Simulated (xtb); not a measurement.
xtb was given this input:
```
$ xtb mol.xyz --gfn 2 --chrg -1 --opt vtight --json

# file mol.xyz
5

O      0.03432750     0.02625026     1.75970369
Si    -0.03589916     0.07843689     0.24453123
Cl     1.78216495    -0.59153361    -0.74541029
Cl    -0.34605702     1.74608150    -0.61784127
Cl    -1.49440071    -1.23001889    -0.68425376
```

Question: What does this run give for the HOMO-LUMO gap, total energy at the end of the optimisation?

Answer: 
HOMO-LUMO gap: 7.96 eV
total energy at the end of the optimisation: -19.8893 Eh
